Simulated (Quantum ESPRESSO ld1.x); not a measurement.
Values are calculated unless marked as measured or tabulated.
Question: The aim is neutral francium in [Rn] 7s1. This ld1.x (Quantum ESPRESSO 7.5) run was made with `OMP_NUM_THREADS=1 ld1.x < ld1.in > ld1.out`. Can the result be used? Name any fault.

```
 &input
    zed=87.0,
    iswitch=1,
    rel=1,
    dft='PBE',
    config='[Rn] 7s1',
    verbosity='high',
    confg=1,
    prefix='ld1',
    max_out_wfc=37,
    file_charge='ld1.rho',
 /
```

Output (excerpt):

```
     Program LD1 v.7.5 starts

 %%%%%%%%%%%%%%%%%%%%%%%%%%%%%%%%%%%%%%%%%%%%%%%%%%%%%%%%%%%%%%%%%%%%%%%%%%%%%%
     Error in routine ld1_readin (5010):
     reading input namelist
 %%%%%%%%%%%%%%%%%%%%%%%%%%%%%%%%%%%%%%%%%%%%%%%%%%%%%%%%%%%%%%%%%%%%%%%%%%%%%%

     stopping ...
```

Answer: No (refused). The line at issue: confg=1. The program stops in ld1_readin with "reading input namelist": the namelist holds a keyword that &input does not know. The sound input gives -24258.603 hartree.
